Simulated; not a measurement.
Q: Mc, 115 electrons, occupied as [Rn] 5f13 6d10 7s1.5 7p4.5 (fractional occupations, a model configuration). Calculated with a radial shooting solver on a logarithmic mesh with Libxc functionals: Dirac Kohn-Sham, PBE, spin-unpolarised, spherical densities, finite nucleus; open shells fill j = l - 1/2 first; Fermi nuclear charge, rms radius 6.1 fm (estimated from 0.836 A^(1/3) + 0.57 fm). Some entries of the table are withheld. Estimate them.

orbital  occ.  eigenvalue (eV)  <r^2> (bohr^2)  <r> (bohr)
1s1/2       2        -205906.5       0.0001280    0.009320
2s1/2       2        -42413.59        0.001805     0.03817
2p1/2       2        -41471.25        0.001141     0.02928
2p3/2       4        -28823.20        0.002288     0.04325
3s1/2       2        -11450.95         0.01203      0.1017
3p1/2       2              (1)         0.01041     0.09357
3p3/2       4              (2)         0.01638      0.1185
3d3/2       4        -7089.429         0.01195      0.1008
3d5/2       6        -6583.637         0.01344      0.1074
4s1/2       2        -3328.919         0.05407      0.2183
4p1/2       2        -3081.387         0.05209      0.2133
4p3/2       4        -2198.059         0.07590      0.2583
4d3/2       4              (3)         0.07166      0.2494
4d5/2       6              (4)         0.07831      0.2611
4f5/2       6        -1158.130         0.06639      0.2400
4f7/2       8        -1117.096         0.06927      0.2454
5s1/2       2        -899.7413          0.2069      0.4298
5p1/2       2        -786.3963          0.2129      0.4349
5p3/2       4        -527.9341          0.3050      0.5213
5d3/2       4        -361.1901          0.3390      0.5471
5d5/2       6        -325.1552          0.3700      0.5719
6s1/2       2        -183.3470          0.8198         (5)
6p1/2       2        -140.1852          0.9157      0.9055
5f5/2       6        -126.2368          0.4786      0.6437
5f7/2       7        -118.1272          0.5005      0.6583
6p3/2       4         -80.7409           1.398       1.118
6d3/2       4              (6)           2.134       1.370
6d5/2       6              (7)           2.433       1.461
7s1/2     1.5         -20.5061           4.470       1.997
7p1/2       2              (8)           6.401       2.372
7p3/2     2.5              (9)           13.05       3.363

A: 
(1) 3p1/2 eigenvalue (eV): -10959.75
(2) 3p3/2 eigenvalue (eV): -7887.422
(3) 4d3/2 eigenvalue (eV): -1807.544
(4) 4d5/2 eigenvalue (eV): -1669.337
(5) 6s1/2 <r> (bohr): 0.8582
(6) 6d3/2 eigenvalue (eV): -29.1669
(7) 6d5/2 eigenvalue (eV): -23.7457
(8) 7p1/2 eigenvalue (eV): -10.2256
(9) 7p3/2 eigenvalue (eV): -4.0515

Timing: the calculation behind this took 0.17 s of wall time on one thread (processor not recorded).
